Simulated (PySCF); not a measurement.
Predicted microwave data (PBE0-D3(BJ)/def2-SVP geometry optimisation, gas phase (PySCF 2.14.0)) for one isomer of C3H10BN:

```
Rotational constants : A = 17526, B = 2156, C = 2140 MHz
Dipole components    : |μa| = 1.89 D, |μb| = 0.84 D, |μc| = 0.96 D
Inertial defect      : -27.05 u·Å²
κ                    : -1.00
```

**Question.** Which candidate fits, each taken in the one conformer that was computed?
A. `[BH3-:1][NH2+:2][CH:3]1[CH2:4][CH2:5]1` with B1–N2–C3–C4 -86°
B. `[BH2:1][NH:2][CH2:3][CH2:4][CH3:5]` with B1–N2–C3–C4 -113°, N2–C3–C4–C5 -179°
C. `[BH3-:1][NH2+:2][CH2:3][CH:4]=[CH2:5]` with B1–N2–C3–C4 179°, N2–C3–C4–C5 1°

**Answer.** B. It is BNCCC, a near-prolate asymmetric top, point group C1. The candidates at the same level (rigid rotor, commonest isotopes):

```json
{"SMILES": "[BH3-][NH2+]C1CC1", "A (MHz)": "11783", "B (MHz)": "3116", "C (MHz)": "2813", "μa (D)": "4.86", "μb (D)": "2.77", "μc (D)": "0.85", "Δ (u·Å²)": "-25.42", "point group": "C1", "rotor": "near-prolate asymmetric top"}
{"SMILES": "[BH3-][NH2+]CC=C", "A (MHz)": "13816", "B (MHz)": "2533", "C (MHz)": "2235", "μa (D)": "5.54", "μb (D)": "0.55", "μc (D)": "0.00", "Δ (u·Å²)": "-9.99", "point group": "Cs", "rotor": "near-prolate asymmetric top"}
{"SMILES": "BNCCC", "A (MHz)": "17526", "B (MHz)": "2156", "C (MHz)": "2140", "μa (D)": "1.89", "μb (D)": "0.84", "μc (D)": "0.96", "Δ (u·Å²)": "-27.05", "point group": "C1", "rotor": "near-prolate asymmetric top"}
```

`[BH3-][NH2+]CC=C` has A 21 % too low; `[BH3-][NH2+]C1CC1` has B 45 % too high. No structure here is proved a minimum.

Cost: 3 timed runs behind this (PBE0-D3(BJ)/def2-SVP geometry optimisation; inputs of 15 atoms) needed 31 to 40 s of wall time each, on one thread of various Arm Neoverse and Intel Xeon processors. The hosts were shared, so the times are rough.
